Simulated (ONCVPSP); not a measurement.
**Debugging a pseudopotential input (Fr, ONCVPSP 4.0.1)**

Command:

```bash
oncvpspr.x < Fr.dat > Fr.out
```

Input:

```
# ATOM AND REFERENCE CONFIGURATION
# atsym  z   nc   nv     iexc    psfile
  Fr 87.00   13    3        4      upf
#
#   n    l    f
    1    0    2.00
    2    0    2.00
    2    1    6.00
    3    0    2.00
    3    1    6.00
    3    2   10.00
    4    0    2.00
    4    1    6.00
    4    2   10.00
    4    3   14.00
    5    0    2.00
    5    1    6.00
    5    2   10.00
    6    0    2.00
    6    1    6.00
    7    0    1.00
#
# PSEUDOPOTENTIAL AND OPTIMIZATION
# lmax
    3
#
#   l,   rc,      ep,       ncon, nbas, qcut
    0    3.40    0.00    4    8    2.90
    1    3.35    0.00    4    7    3.60
    2    2.70    0.22    4   14    3.50
    3    3.25    0.30    5    8    3.80
#
# LOCAL POTENTIAL
# lloc, lpopt,  rc(5),   dvloc0
    4    5    2.15    4.00
#
# VANDERBILT-KLEINMAN-BYLANDER PROJECTORs
# l, nproj, debl
    0    3    1.50
    1    1    1.50
    2    2    3.50
    3    2    3.00
#
# MODEL CORE CHARGE
# icmod, fcfact, rcfact
    3    4.25    1.75
#
# LOG DERIVATIVE ANALYSIS
# epsh1, epsh2, depsh
   -3.00    5.00    0.02
#
# OUTPUT GRID
# rlmax, drl
    6.00    0.01
#
# TEST CONFIGURATIONS
# ncnf
    4
# nvcnf
#   n    l    f
    3
    6    0    2.00
    6    1    6.00
    7    0    0.00
#
    3
    6    0    2.00
    6    1    6.00
    7    0    0.50
#
    4
    6    0    2.00
    6    1    6.00
    7    0    0.00
    7    1    1.00
#
    3
    6    0    1.00
    6    1    6.00
    7    0    1.00
#
```

This is an input that runs to its end, with one change: nbas of l = 2 set to 14.

Task: How does the run end?

Result: The program refuses the input: "test_data: must have ncon+3 <= nbas <= ncon+5, l= 2".

```
ONCVPSP  (Optimized Norm-Conservinng Vanderbilt PSeudopotential)
relativistic version 4.0.1

test_data: must have ncon+3 <= nbas <= ncon+5, l=   2
 for nproj=2
ERROR: test_data found   1 ERROR; stopping
```
